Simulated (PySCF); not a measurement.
## Spectroscopy problems

Computed data (PySCF 2.14): GFN2-xTB structure, shieldings: GIAO PBE0/pcSseg-1. Averaged over atoms made equivalent by symmetry, fast rotation or ring inversion, no solvent, single conformer, no relativistic terms.

Scale: ¹H and ¹³C against TMS (reference shieldings calculated alike). Where no couplings were computed, multiplicities follow the n + 1 count of equivalent neighbours, and m marks all less simple cases (inequivalent or close neighbours, rings, F or P nearby). Shifts are as computed. Against solution values, carbons near 30 ppm lie about +3 ppm off and those near 130 ppm about +5 ppm. Of 1309 compounds with measured shifts, 239 miss one by over three times the rms of a fit or turn the order of signals round; such compounds aren't used in these exercises. OH and NH positions are gas-phase values without hydrogen bonding to other molecules.

(1) C₄H₁₁NO₃Si. ¹H NMR (500 MHz, computed): δ 9.82 (d, 1H), 4.71 (m, 1H), 4.65 (s, 1H), 3.98 (br s, 1H), 2.70 (s, 3H), 1.56 (d, 3H), 0.39 (br s, 1H). ¹³C{¹H} NMR (computed): δ 212.3 (CH), 78.0 (CH), 29.2 (CH3), 19.0 (CH3). Identify the compound.

(2) C₄H₁₂ClNSi₃. ¹H NMR (600 MHz, computed): δ 5.00 (m, 1H), 4.99 (m, 1H), 4.67 (s, 6H), 3.57 (m, 1H), 2.16 (s, 3H). ¹³C{¹H} NMR (computed): δ 94.2 (C), 82.4 (C), 41.7 (CH), 5.0 (CH3). What is it?

## Answers

(1) SMILES CN[Si@@H](O)O[C@@H](C)C=O. Rings plus π bonds: 1 (no ring in the answer). 4 carbon signals for 4 carbons: no two carbons are equivalent. Carbon types of the structure: 2 × CH, 2 × CH3, leaving 3 H on heteroatoms. δC 212.3: aldehyde carbonyl carbon; low-lying n→π* states of the double bond to the heteroatom give a large paramagnetic term (-277 ppm). δC 78.0: sp3 CH bonded to O, α to a carbonyl; the inductive effect lowers its shielding. δH 9.82: hydrogen on an aldehyde carbonyl carbon; deshielded by the polar, anisotropic C=O bond. δH 3.98: hydrogen on an oxygen bonded to Si; labile proton, position sensitive to the medium.

The data come from this structure; uniqueness wasn't tested.

(2) `CC#C[C@@H]([SiH2]Cl)N([SiH3])[SiH3]`. The formula gives 2 degrees of unsaturation (no ring in the answer). 4 carbon signals for 4 carbons: no two carbons are equivalent. Carbon types of the structure: 2 × C, 1 × CH, 1 × CH3, leaving 8 H on heteroatoms. δC 94.2, 82.4: alkyne carbon; sp carbons lie upfield of alkene carbons because the cylindrical π system leaves one tensor component strongly shielded. δC 41.7: propargylic sp3 CH bonded to N and Si; pulled downfield by the heteroatom. δC 5.0: propargylic methyl carbon; aliphatic region, no heteroatom directly attached. δH 3.57: hydrogen on a propargylic sp3 CH bonded to N and Si; its carbon carries N, an electronegative neighbour.

The data come from this structure; uniqueness wasn't tested.

Cost: of two timed runs behind this (PBE0/pcSseg-1 NMR shielding; inputs of 20 to 21 atoms), the shorter took 67 s of wall time and the longer 83 s, on one thread of Arm Neoverse N1 or Arm Neoverse V1. The hosts were shared with other jobs, which can slow a run.
